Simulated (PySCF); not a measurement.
Calibrating a computed gas-phase acidity (ΔG)

These are calculated values, ωB97X-D3(BJ)/ma-def2-TZVP in PySCF (grid level 2) at geometries from PBE0-D3(BJ)/ma-def2-SVP. The prefix ma- adds one diffuse s and one diffuse p function on all atoms but H. Thermal corrections: PBE0-D3(BJ)/ma-def2-SVP frequencies, unscaled, ideal gas at 298.15 K and 1 bar, quasi-RRHO entropy.

```
                                    molecule  computed / kJ/mol  measured / kJ/mol
       propargyl chloride, `C#CCCl` (C3H3Cl)               1520               1507
           allyl chloride, `C=CCCl` (C3H5Cl)               1567                  ?
1,4-difluorobenzene, `Fc1ccc(F)cc1` (C6H4F2)               1576               1556
          2-fluoropropene, `C=C(C)F` (C3H5F)               1578               1555
                             `C=CCF` (C3H5F)               1592               1598
              methyl chloride, `CCl` (CH3Cl)               1638               1634
                methyl fluoride, `CF` (CH3F)               1687               1676
```

Task: Fit a straight line to the complete rows and predict the measured value of allyl chloride, `C=CCCl` (C3H5Cl).

Result: measured = -85.5 + 1.047·computed (6 points, rms 9 kJ/mol, correlation 0.986). At 1567 this gives 1555 kJ/mol; the measured value is 1550 kJ/mol, so the fit is off by 5.

Measured values: NIST Chemistry WebBook, evaluated or the median of agreeing entries.

(allyl chloride) Hardware: 1 thread of Arm Neoverse V1, shared with other jobs. Command: `OMP_NUM_THREADS=1 python redox_run.py task.json out`. Structures, frequencies and single points: 6.9 min.
